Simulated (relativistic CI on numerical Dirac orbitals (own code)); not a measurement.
**Mt71+: q coefficients and field-shift factors**

These numbers are calculated, not measured: Dirac-Coulomb-Breit CI, orbitals from a KLI potential per configuration, derivatives by finite differences, unscaled Slater integrals, QED left out (own radial code, finite nucleus).

CI space (outside the closed core [Ar] 3d10): 4s2 4p6 4d2, 4s2 4p6 4d 4f, 4s2 4p6 4f2, 4s2 4p5 4d3, 4s2 4p4 4d4, 4s 4p6 4d2 4f, 4p6 4d4, 4s2 4p6 4f 5s. Levels of other configurations are missing.

With x = (α/α₀)² − 1 an excitation energy changes as ω = ω₀ + qx; K = 2q/ω₀ is the relative enhancement. Terms are leading LS components, so labels can repeat. The field-shift factor is F = δν/δ⟨r²⟩ for the transition from the lowest level.

Lowest level 4s2 4p6 4d2 3F_2.

| Level | ω₀ (cm⁻¹) | q (cm⁻¹) | K | F (GHz/fm²) |
| --- | --- | --- | --- | --- |
| 4s2 4p6 4d2 3P_0 | 123644 | 13380 | 0.216 | 0.839 |
| 4s2 4p6 4d2 3F_3 | 1121785 | 1.198e+06 | 2.14 | 267 |
| 4s2 4p6 4d2 3P_2 | 1175713 | 1.2e+06 | 2.04 | 269 |
| 4s2 4p6 4d2 3P_1 | 1199108 | 1.205e+06 | 2.01 | 270 |
| 4s2 4p6 4d2 1G_4 | 1202978 | 1.198e+06 | 1.99 | 272 |
| 4s2 4p6 4d2 3F_4 | 2287587 | 2.397e+06 | 2.1 | 536 |
| 4s2 4p6 4d2 1D_2 | 2330476 | 2.402e+06 | 2.06 | 539 |
| 4s2 4p5 4d3 3D°_2 | 2428117 | 229100 | 0.189 | 322 |
| 4s2 4p6 4d2 1S_0 | 2444938 | 2.406e+06 | 1.97 | 542 |
| 4s2 4p5 4d3 3P°_1 | 2473423 | 244400 | 0.198 | 333 |
| 4s2 4p5 4d3 3P°_0 | 2478729 | 228600 | 0.184 | 335 |
| 4s2 4p5 4d3 3F°_3 | 2495000 | 226800 | 0.182 | 319 |
| 4s2 4p5 4d3 5F°_3 | 3480522 | 1.418e+06 | 0.815 | 587 |
| 4s2 4p5 4d3 5S°_2 | 3518533 | 1.42e+06 | 0.807 | 589 |
| 4s2 4p5 4d3 5G°_4 | 3520794 | 1.418e+06 | 0.806 | 585 |
| 4s2 4p5 4d3 5D°_2 | 3557382 | 1.43e+06 | 0.804 | 603 |
| 4s2 4p5 4d3 5D°_1 | 3558685 | 1.421e+06 | 0.799 | 599 |
| 4s2 4p5 4d3 3G°_5 | 3572616 | 1.416e+06 | 0.793 | 584 |
| 4s2 4p5 4d3 5D°_0 | 3574996 | 1.423e+06 | 0.796 | 599 |
| 4s2 4p5 4d3 3H°_6 | 3576261 | 1.408e+06 | 0.788 | 578 |
| 4s2 4p5 4d3 3F°_4 | 3577757 | 1.415e+06 | 0.791 | 601 |
| 4s2 4p5 4d3 3G°_3 | 3578974 | 1.421e+06 | 0.794 | 599 |
| 4s2 4p5 4d3 3G°_4 | 3624817 | 1.417e+06 | 0.782 | 596 |

At this charge energies of transitions that change n are usually good to better than 1 %, and those within a shell (Δn = 0) to a few per cent.
